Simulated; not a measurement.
The numbers below are computed, except where a source is named.
U LXIV, 29 electrons, occupied as [Ar] 3d10 4s1 (the NIST ground configuration). Code: a radial shooting solver on a logarithmic mesh with Libxc functionals. Model: Dirac Kohn-Sham, PBE, spin-unpolarised, spherical densities, point nucleus.

Normalised radial functions P(r) = r R(r) (large component), r in bohr:

```
   r/bohr * 3p1/2 (the largest magnitude, 2.91, reaches the edge; | marks zero)
0.0009808                             |*
 0.001247                             |*
 0.001572                             |*
 0.001983                             | *
 0.002521                             | *
 0.003179                             |  *
 0.004009                             |   *
 0.005097                             |    *
 0.006428                             |     *
 0.008106                             |       *
  0.01031                             |         *
    0.013                             |           *
  0.01639                             |             *
  0.02083                             |               *
  0.02628                             |               *
  0.03314                             |              *
  0.04212                             |         *
  0.05312                             |  *
    0.067                     *       |
  0.08517          *                  |
   0.1074   *                         |
   0.1355  *                          |
   0.1722       *                     |
   0.2172                *            |
   0.2739                       *     |
   0.3482                           * |
   0.4391                             *
   0.5537                             *
   0.7039                             *
   0.8877                             *
```

3p1/2: eigenvalue -8828.7 eV, 1 radial node at r = 0.0567 bohr, <r> = 0.135 bohr, 90 % of the charge inside 0.204 bohr.

Run time: the run behind this took 0.08 s on one thread (processor not recorded).
